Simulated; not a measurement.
The geometry has D3d symmetry (within 0.05 Å) and had no frequency check at the DFT level, so a distortion to lower symmetry isn't ruled out.

Species: Ge14H20 rod of 2 cages (charge 0, multiplicity 1).

All values below come from PBE-D3(BJ)/def2-SVP. No frequencies were computed at this level.

Input:
```yaml
crystal:
  periodic: [false, false, false]
  atoms:
    - { symbol: Ge, position_ang: [2.125509, -0.666529, -0.666476] }
    - { symbol: Ge, position_ang: [0.666584, -2.125655, 0.666167] }
    - { symbol: Ge, position_ang: [0.667317, 0.66753, -2.124902] }
    - { symbol: Ge, position_ang: [3.517287, 0.740437, 0.742293] }
    - { symbol: Ge, position_ang: [-0.740433, -3.51718, -0.742457] }
    - { symbol: Ge, position_ang: [-0.739664, -0.739477, -3.518181] }
    - { symbol: Ge, position_ang: [-0.667319, -0.667531, 2.124898] }
    - { symbol: Ge, position_ang: [-0.666586, 2.12565, -0.666169] }
    - { symbol: Ge, position_ang: [2.154512, 2.154405, 2.15663] }
    - { symbol: Ge, position_ang: [-2.154511, -2.154405, -2.156629] }
    - { symbol: Ge, position_ang: [-2.125513, 0.666527, 0.666474] }
    - { symbol: Ge, position_ang: [0.739661, 0.739474, 3.51818] }
    - { symbol: Ge, position_ang: [0.740431, 3.517178, 0.742455] }
    - { symbol: Ge, position_ang: [-3.517288, -0.740439, -0.742296] }
    - { symbol: H, position_ang: [3.024355, -1.546459, -1.546444] }
    - { symbol: H, position_ang: [1.546659, -3.024436, 1.546053] }
    - { symbol: H, position_ang: [1.54776, 1.548056, -3.022756] }
    - { symbol: H, position_ang: [4.470108, -0.112373, 1.563212] }
    - { symbol: H, position_ang: [4.471148, 1.561593, -0.109123] }
    - { symbol: H, position_ang: [0.112203, -4.470005, -1.563547] }
    - { symbol: H, position_ang: [-1.561552, -4.471119, 0.108902] }
    - { symbol: H, position_ang: [0.112817, -1.559882, -4.471821] }
    - { symbol: H, position_ang: [-1.560033, 0.112948, -4.471899] }
    - { symbol: H, position_ang: [-1.547759, -1.548055, 3.022758] }
    - { symbol: H, position_ang: [-1.546658, 3.024438, -1.546052] }
    - { symbol: H, position_ang: [3.038437, 3.038201, 3.041714] }
    - { symbol: H, position_ang: [-3.038437, -3.038201, -3.041714] }
    - { symbol: H, position_ang: [-3.024353, 1.54646, 1.546445] }
    - { symbol: H, position_ang: [-0.112815, 1.559883, 4.471822] }
    - { symbol: H, position_ang: [1.560034, -0.112945, 4.4719] }
    - { symbol: H, position_ang: [-0.112201, 4.470005, 1.563547] }
    - { symbol: H, position_ang: [1.561552, 4.47112, -0.1089] }
    - { symbol: H, position_ang: [-4.470108, 0.112375, -1.563211] }
    - { symbol: H, position_ang: [-4.471147, -1.561592, 0.109125] }
basis:
  gaussian: { orbitals: def2-svp }
hamiltonian:
  xc: pbe
  dispersion: d3bj
relax:
  max_steps: 150
  f_tol: 0.02
scf:
  lower_state_search: "off"
```

Output:

```
Functional definition: PBE
these checks for a lower state are left out or cut short: stability, starts, cluster_reference, orbital_swaps, neighbouring_geometries, increment
6074 factors; their error is unknown
mean field evaluation 1: about -791363.0456 eV, gradient 7.2e1 eV
mean field evaluation 2: about -791361.5423 eV, gradient 8.3e1 eV
mean field evaluation 4: about -791369.1904 eV, gradient 6.0e0 eV
mean field evaluation 8: about -791369.2696 eV, gradient 3.5e-1 eV
mean field evaluation 16: about -791368.8222 eV, gradient 2.1e-4 eV
mean field -791368.82220379 eV, -29082.2678069357 hartree, gradient 6.1e-6 eV, S^2 0.000000; 0 other end points of the search recorded, 0 dependent functions left out
reference -791368.82228593 eV, -29082.2678099542 hartree; 234, 234 occupied and 314, 314 virtual orbitals, 6074 factors
relax step   1: F+E_penalty+E_count = -791370.74457091 eV  Δ(F+E_penalty+E_count) = +0.000e0 eV  max|allowed force component| = 4.647e-1 eV/Å  Δτ_max = 0.0000 Å  (17 SCF iters, accepted)
these checks for a lower state are left out or cut short: stability, starts, cluster_reference, orbital_swaps, neighbouring_geometries, increment
6074 factors; their error is unknown
mean field -791369.11765374 eV, -29082.2786645210 hartree, gradient 1.7e-6 eV, S^2 0.000000; 0 other end points of the search recorded, 0 dependent functions left out
reference -791369.11773452 eV, -29082.2786674895 hartree; 234, 234 occupied and 314, 314 virtual orbitals, 6074 factors
relax step   2: F+E_penalty+E_count = -791371.03253754 eV  Δ(F+E_penalty+E_count) = -2.880e-1 eV  max|allowed force component| = 2.147e-1 eV/Å  Δτ_max = 0.1167 Å  (19 SCF iters, accepted)
these checks for a lower state are left out or cut short: stability, starts, cluster_reference, orbital_swaps, neighbouring_geometries, increment
6074 factors; their error is unknown
mean field evaluation 32: about -791369.1757 eV, gradient 1.2e-4 eV
mean field -791369.17569510 eV, -29082.2807975018 hartree, gradient 1.4e-6 eV, S^2 0.000000; 0 other end points of the search recorded, 0 dependent functions left out
reference -791369.17577640 eV, -29082.2808004895 hartree; 234, 234 occupied and 314, 314 virtual orbitals, 6074 factors
relax step   3: F+E_penalty+E_count = -791371.08738125 eV  Δ(F+E_penalty+E_count) = -5.484e-2 eV  max|allowed force component| = 3.926e-2 eV/Å  Δτ_max = 0.0562 Å  (19 SCF iters, accepted)
these checks for a lower state are left out or cut short: stability, starts, cluster_reference, orbital_swaps, neighbouring_geometries, increment
6074 factors; their error is unknown
mean field -791369.17759812 eV, -29082.2808674366 hartree, gradient 8.2e-7 eV, S^2 0.000000; 0 other end points of the search recorded, 0 dependent functions left out
reference -791369.17767939 eV, -29082.2808704229 hartree; 234, 234 occupied and 314, 314 virtual orbitals, 6074 factors
relax step   4: F+E_penalty+E_count = -791371.08845672 eV  Δ(F+E_penalty+E_count) = -1.075e-3 eV  max|allowed force component| = 4.205e-3 eV/Å  Δτ_max = 0.0076 Å  (21 SCF iters, accepted)
Total energy: -791371.08853799 eV, -29082.3510931812 hartree
Atom 0 at     2.123302    -0.699618    -0.699531 Å, force     0.004017    -0.000248    -0.000185 eV/Å
Atom 1 at     0.699903    -2.123282     0.699448 Å, force     0.000260    -0.004205     0.000299 eV/Å
Atom 2 at     0.700803     0.700950    -2.122516 Å, force     0.000229     0.000313    -0.004131 eV/Å
Atom 3 at     3.540196     0.712890     0.714736 Å, force     0.003743    -0.000430    -0.000438 eV/Å
Atom 4 at    -0.712815    -3.540308    -0.714398 Å, force     0.000685    -0.003581     0.000419 eV/Å
Atom 5 at    -0.711933    -0.711309    -3.541108 Å, force     0.000691     0.000411    -0.003570 eV/Å
Atom 6 at    -0.700803    -0.700950     2.122516 Å, force    -0.000229    -0.000312     0.004131 eV/Å
Atom 7 at    -0.699903     2.123283    -0.699448 Å, force    -0.000260     0.004204    -0.000299 eV/Å
Atom 8 at     2.125968     2.126246     2.128631 Å, force     0.000239     0.000506     0.000481 eV/Å
Atom 9 at    -2.125968    -2.126247    -2.128631 Å, force    -0.000238    -0.000505    -0.000480 eV/Å
Atom 10 at    -2.123302     0.699618     0.699530 Å, force    -0.004017     0.000248     0.000185 eV/Å
Atom 11 at     0.711933     0.711309     3.541107 Å, force    -0.000691    -0.000412     0.003570 eV/Å
Atom 12 at     0.712815     3.540308     0.714398 Å, force    -0.000685     0.003580    -0.000420 eV/Å
Atom 13 at    -3.540196    -0.712890    -0.714736 Å, force    -0.003743     0.000429     0.000438 eV/Å
Atom 14 at     3.010286    -1.608291    -1.608683 Å, force     0.001119     0.001542     0.001606 eV/Å
Atom 15 at     1.608827    -3.010312     1.608318 Å, force    -0.001686    -0.001057    -0.001595 eV/Å
Atom 16 at     1.610287     1.610228    -3.008551 Å, force    -0.001707    -0.001558    -0.001032 eV/Å
Atom 17 at     4.455749    -0.177799     1.605667 Å, force     0.000181    -0.000863    -0.000126 eV/Å
Atom 18 at     4.456661     1.604058    -0.174774 Å, force     0.000152    -0.000087    -0.000859 eV/Å
Atom 19 at     0.177664    -4.456460    -1.604928 Å, force     0.000696    -0.000288     0.000260 eV/Å
Atom 20 at    -1.604360    -4.455994     0.175544 Å, force     0.000122    -0.000067     0.000896 eV/Å
Atom 21 at     0.178548    -1.601337    -4.457744 Å, force     0.000678     0.000253    -0.000299 eV/Å
Atom 22 at    -1.602948     0.179678    -4.456292 Å, force     0.000144     0.000889    -0.000096 eV/Å
Atom 23 at    -1.610287    -1.610228     3.008551 Å, force     0.001707     0.001558     0.001032 eV/Å
Atom 24 at    -1.608826     3.010313    -1.608318 Å, force     0.001686     0.001057     0.001595 eV/Å
Atom 25 at     3.026939     3.027323     3.030713 Å, force    -0.001754    -0.001871    -0.001854 eV/Å
Atom 26 at    -3.026939    -3.027323    -3.030713 Å, force     0.001755     0.001870     0.001854 eV/Å
Atom 27 at    -3.010286     1.608291     1.608683 Å, force    -0.001119    -0.001543    -0.001606 eV/Å
Atom 28 at    -0.178549     1.601336     4.457744 Å, force    -0.000678    -0.000252     0.000299 eV/Å
Atom 29 at     1.602947    -0.179679     4.456292 Å, force    -0.000143    -0.000888     0.000096 eV/Å
Atom 30 at    -0.177665     4.456460     1.604928 Å, force    -0.000695     0.000288    -0.000259 eV/Å
Atom 31 at     1.604360     4.455994    -0.175544 Å, force    -0.000122     0.000067    -0.000895 eV/Å
Atom 32 at    -4.455750     0.177798    -1.605668 Å, force    -0.000181     0.000864     0.000127 eV/Å
Atom 33 at    -4.456661    -1.604059     0.174774 Å, force    -0.000152     0.000087     0.000859 eV/Å
Dipole moment:     0.000000     0.000000     0.000000 e Å
Checks for a lower state left out: stability, starts, cluster_reference, orbital_swaps, neighbouring_geometries, increment
```

Cost: about 4 core-minutes (a rough figure).
